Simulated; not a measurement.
Polarisabilities and homonuclear dispersion coefficients (atomic units). Level of theory: scalar-relativistic Kohn-Sham, LDA (Slater exchange, Perdew-Wang correlation), spin-polarised, spherical densities, finite nucleus; open shells are filled with parallel spins first (spin-orbit coupling, left out, can overturn this in heavy ions); Fermi nuclear charge, rms radius of each element as measured or else 0.836 A^(1/3) + 0.57 fm (a radial shooting solver on a logarithmic mesh with Libxc functionals). Response by self-consistent Sternheimer equations with the Hartree and adiabatic LDA kernel, the relativistic mass of each level held fixed and spin-orbit coupling left out. For heavy and open-shell atoms this level of theory can miss by tens of per cent. "Uncoupled" leaves out the induced potential. Quadrupole and octupole values are given only where no p, d or f shell is open.

species      configuration  alpha1 (bohr^3)  alpha1, uncoupled  alpha2 (bohr^5)  alpha3 (bohr^7)     C6     C8  recommended alpha1
Md           [Rn] 5f13 7s2            105.2              184.1                -                -   1417      -          109 +/- 20
Xe+      [Kr] 4d10 5s2 5p5            18.20              30.27                -                -  158.4      -                   -
Pt3+         [Xe] 4f14 5d7            6.496              10.07                -                -  37.70      -                   -
Sg       [Rn] 5f14 6d4 7s2            61.48              127.5                -                -  793.7      -            40 +/- 4
Ne                    [Ne]            3.057              3.490            9.689            65.38  7.409  114.9    2.6611 +/- 3e-05
P3+               [Ne] 3s2            6.412              10.83            13.42            45.30  15.84  213.8                   -

Recommended values: Schwerdtfeger and Nagle, table of static dipole polarisabilities (2023 update), measured or computed.

Cost: 6 timed runs behind this took 0.25 to 2.2 s of wall time each (median 1.4 s), on one thread (processor not recorded).
